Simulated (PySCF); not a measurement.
Isomers of C5H12O2Si2.

All values: PBE0/pcSseg-1 (PySCF) at GFN2-xTB geometries, gas phase, one conformer each.

Question: Rank by the lowest IAO charge on any atom, lowest value first.
A. `[CH3:1][SiH:2]([CH3:3])/[CH:4]=[CH:5]/[C:6](=[O:7])[O:8][SiH3:9]` with C1–Si2–C4–C5 -120°, C4–C5–C6–O7 0°, C5–C6–O8–Si9 180°
B. `[CH3:1][CH2:2][Si@H:3]1[SiH2:4][O:5][CH:6]=[C:7]1[O:8][CH3:9]` with C1–C2–Si3–Si4 84°, C6–C7–O8–C9 -1°
C. `[CH2:1]=[C:2]([CH3:3])[Si@@H:4]1[CH2:5][C@@H:6]1[SiH:7]([OH:8])[OH:9]` with C1–C2–Si4–C5 -174°, C5–C6–Si7–O8 -174°, C6–Si7–O8–H -54°, C6–Si7–O9–H -137°
D. `[O:1]=[C:2](/[CH:3]=[CH:4]/[O:5][SiH3:6])[CH2:7][CH2:8][SiH3:9]` with O1–C2–C3–C4 1°, C3–C4–O5–Si6 170°, O1–C2–C7–C8 -20°, C2–C7–C8–Si9 44°
E. `[CH2:1]=[CH:2][C@@:3]([CH:4]=[O:5])([CH2:6][SiH3:7])[O:8][SiH3:9]` with C1–C2–C3–C4 120°, C2–C3–C4–O5 -110°, C2–C3–C6–Si7 169°, C2–C3–O8–Si9 96°
F. `[O:1]=[C:2]1[CH2:3][O:4][CH2:5][C@H:6]([CH2:7][SiH3:8])[SiH2:9]1` with C5–C6–C7–Si8 171°, O1–C2–C3–O4 155°, C2–C3–O4–C5 64°, C3–O4–C5–C6 -83°, O4–C5–C6–C7 -176°

Answer: C (-0.803 e), A (-0.719 e), E (-0.629 e), B (-0.605 e), D (-0.554 e), F (-0.531 e).

Question: Rank by the highest IAO charge on any atom, lowest value first.
A. `[CH3:1][CH2:2][C:3]1=[C:4]([O:5][CH3:6])[SiH2:7][SiH2:8][O:9]1` with C1–C2–C3–C4 -98°, C3–C4–O5–C6 -163°
B. `[O:1]=[CH:2][C:3]1([O:4][CH2:5][SiH3:6])[CH2:7][SiH2:8][CH2:9]1` with O1–C2–C3–O4 -165°, C2–C3–O4–C5 69°, C3–O4–C5–Si6 -175°, C2–C3–C7–Si8 90°, C3–C7–Si8–C9 16°, C7–Si8–C9–C3 -16°, C2–C3–C9–Si8 -95°
C. `[CH3:1][CH2:2][C@H:3]1[SiH2:4][O:5][CH2:6][C:7](=[O:8])[SiH2:9]1` with C1–C2–C3–Si4 177°, C2–C3–Si4–O5 133°, C3–Si4–O5–C6 50°, Si4–O5–C6–C7 -55°, O5–C6–C7–O8 178°
D. `[O:1]=[C:2]1[CH2:3][O:4][CH2:5][C@H:6]([CH2:7][SiH3:8])[SiH2:9]1` with C5–C6–C7–Si8 171°, O1–C2–C3–O4 155°, C2–C3–O4–C5 64°, C3–O4–C5–C6 -83°, O4–C5–C6–C7 -176°
E. `[OH:1][SiH:2]([OH:3])[C@@H:4]1[CH2:5][Si@@H:6]1[CH:7]1[CH2:8][CH2:9]1` with H–O1–Si2–O3 -37°, O1–Si2–O3–H -170°, O1–Si2–C4–C5 94°, C5–Si6–C7–C8 110°
F. `[CH3:1][CH2:2][Si@H:3]1[SiH2:4][O:5][CH:6]=[C:7]1[O:8][CH3:9]` with C1–C2–Si3–Si4 84°, C6–C7–O8–C9 -1°

Answer: D (+0.661 e), F (+0.707 e), A (+0.734 e), B (+0.752 e), C (+0.995 e), E (+1.333 e).

Question: Rank by the lowest Hirshfeld charge on any atom, lowest value first.
A. `[CH3:1][CH2:2][C:3]1=[C:4]([O:5][CH3:6])[SiH2:7][SiH2:8][O:9]1` with C1–C2–C3–C4 -98°, C3–C4–O5–C6 -163°
B. `[CH3:1][SiH:2]([CH3:3])/[CH:4]=[CH:5]/[C:6](=[O:7])[O:8][SiH3:9]` with C1–Si2–C4–C5 -120°, C4–C5–C6–O7 0°, C5–C6–O8–Si9 180°
C. `[CH2:1]=[C:2]([CH3:3])[Si@@H:4]1[CH2:5][C@@H:6]1[SiH:7]([OH:8])[OH:9]` with C1–C2–Si4–C5 -174°, C5–C6–Si7–O8 -174°, C6–Si7–O8–H -54°, C6–Si7–O9–H -137°
D. `[O:1]=[C:2](/[CH:3]=[CH:4]/[O:5][SiH3:6])[CH2:7][CH2:8][SiH3:9]` with O1–C2–C3–C4 1°, C3–C4–O5–Si6 170°, O1–C2–C7–C8 -20°, C2–C7–C8–Si9 44°
E. `[CH3:1][CH2:2][C@H:3]1[SiH2:4][O:5][CH2:6][C:7](=[O:8])[SiH2:9]1` with C1–C2–C3–Si4 177°, C2–C3–Si4–O5 133°, C3–Si4–O5–C6 50°, Si4–O5–C6–C7 -55°, O5–C6–C7–O8 178°

Answer: C (-0.319 e), B (-0.251 e), E (-0.224 e), A (-0.204 e), D (-0.188 e).

All values together:

```tsv
SMILES	μ (D)	HOMO (eV)	LUMO (eV)	lowest IAO charge (e)	highest IAO charge (e)	lowest Hirshfeld charge (e)	highest Hirshfeld charge (e)
O=CC1(OC[SiH3])C[SiH2]C1	1.55	-7.14	-0.98	-0.561 (C)	+0.752 (Si)	-0.201 (O)	+0.349 (Si)
O=C(/C=C/O[SiH3])CC[SiH3]	4.88	-7.30	-1.55	-0.554 (O)	+0.879 (Si)	-0.188 (O)	+0.417 (Si)
C/C([SiH3])=C(/C)[SiH2]OC=O	1.92	-7.39	-0.75	-0.565 (O)	+0.938 (Si)	-0.247 (O)	+0.394 (Si)
O=C1COC[C@H](C[SiH3])[SiH2]1	3.00	-6.64	-1.35	-0.531 (C)	+0.661 (Si)	-0.223 (O)	+0.321 (Si)
CC[Si@H]1[SiH2]OC=C1OC	0.98	-5.91	-0.25	-0.605 (O)	+0.707 (Si)	-0.218 (O)	+0.314 (Si)
C=C[C@@](C=O)(C[SiH3])O[SiH3]	2.96	-7.59	-1.50	-0.629 (O)	+0.845 (Si)	-0.190 (O)	+0.335 (Si)
C=C(C)[Si@@H]1C[C@@H]1[SiH](O)O	1.19	-6.53	-0.35	-0.803 (O)	+1.347 (Si)	-0.319 (O)	+0.451 (Si)
CC(C)=C([SiH3])[SiH2]OC=O	2.76	-7.48	-0.82	-0.596 (C)	+0.943 (Si)	-0.218 (O)	+0.392 (Si)
O[SiH](O)[C@@H]1C[Si@@H]1C1CC1	0.61	-6.46	0.67	-0.805 (O)	+1.333 (Si)	-0.317 (O)	+0.450 (Si)
CCC1=C(OC)[SiH2][SiH2]O1	1.57	-5.74	-0.32	-0.603 (O)	+0.734 (Si)	-0.204 (O)	+0.324 (Si)
CC[C@H]1[SiH2]OCC(=O)[SiH2]1	2.58	-6.74	-1.36	-0.674 (C)	+0.995 (Si)	-0.224 (O)	+0.394 (Si)
C[SiH](C)/C=C/C(=O)O[SiH3]	1.52	-8.10	-1.67	-0.719 (C)	+0.930 (Si)	-0.251 (O)	+0.387 (Si)
```

Conformers: `[O:1]=[CH:2][C:3]1([O:4][CH2:5][SiH3:6])[CH2:7][SiH2:8][CH2:9]1` with O1–C2–C3–O4 -165°, C2–C3–O4–C5 69°, C3–O4–C5–Si6 -175°, C2–C3–C7–Si8 90°, C3–C7–Si8–C9 16°, C7–Si8–C9–C3 -16°, C2–C3–C9–Si8 -95°; `[O:1]=[C:2](/[CH:3]=[CH:4]/[O:5][SiH3:6])[CH2:7][CH2:8][SiH3:9]` with O1–C2–C3–C4 1°, C3–C4–O5–Si6 170°, O1–C2–C7–C8 -20°, C2–C7–C8–Si9 44°; `[CH3:1]/[C:2]([SiH3:3])=[C:4](/[CH3:5])[SiH2:6][O:7][CH:8]=[O:9]` with C2–C4–Si6–O7 163°, C4–Si6–O7–C8 77°, Si6–O7–C8–O9 0°; `[O:1]=[C:2]1[CH2:3][O:4][CH2:5][C@H:6]([CH2:7][SiH3:8])[SiH2:9]1` with C5–C6–C7–Si8 171°, O1–C2–C3–O4 155°, C2–C3–O4–C5 64°, C3–O4–C5–C6 -83°, O4–C5–C6–C7 -176°; `[CH3:1][CH2:2][Si@H:3]1[SiH2:4][O:5][CH:6]=[C:7]1[O:8][CH3:9]` with C1–C2–Si3–Si4 84°, C6–C7–O8–C9 -1°; `[CH2:1]=[CH:2][C@@:3]([CH:4]=[O:5])([CH2:6][SiH3:7])[O:8][SiH3:9]` with C1–C2–C3–C4 120°, C2–C3–C4–O5 -110°, C2–C3–C6–Si7 169°, C2–C3–O8–Si9 96°; `[CH2:1]=[C:2]([CH3:3])[Si@@H:4]1[CH2:5][C@@H:6]1[SiH:7]([OH:8])[OH:9]` with C1–C2–Si4–C5 -174°, C5–C6–Si7–O8 -174°, C6–Si7–O8–H -54°, C6–Si7–O9–H -137°; `[CH3:1][C:2]([CH3:3])=[C:4]([SiH3:5])[SiH2:6][O:7][CH:8]=[O:9]` with C2–C4–Si6–O7 -102°, C4–Si6–O7–C8 -35°, Si6–O7–C8–O9 0°; `[OH:1][SiH:2]([OH:3])[C@@H:4]1[CH2:5][Si@@H:6]1[CH:7]1[CH2:8][CH2:9]1` with H–O1–Si2–O3 -37°, O1–Si2–O3–H -170°, O1–Si2–C4–C5 94°, C5–Si6–C7–C8 110°; `[CH3:1][CH2:2][C:3]1=[C:4]([O:5][CH3:6])[SiH2:7][SiH2:8][O:9]1` with C1–C2–C3–C4 -98°, C3–C4–O5–C6 -163°; `[CH3:1][CH2:2][C@H:3]1[SiH2:4][O:5][CH2:6][C:7](=[O:8])[SiH2:9]1` with C1–C2–C3–Si4 177°, C2–C3–Si4–O5 133°, C3–Si4–O5–C6 50°, Si4–O5–C6–C7 -55°, O5–C6–C7–O8 178°; `[CH3:1][SiH:2]([CH3:3])/[CH:4]=[CH:5]/[C:6](=[O:7])[O:8][SiH3:9]` with C1–Si2–C4–C5 -120°, C4–C5–C6–O7 0°, C5–C6–O8–Si9 180°.

Run times: 12 timed runs behind this (PBE0/pcSseg-1 NMR shielding; inputs of 21 atoms) needed 48 s to 2.6 min of wall time each (median 94 s), on one thread of various Arm Neoverse and Intel Xeon processors. The hosts were shared with other jobs, which can slow a run.
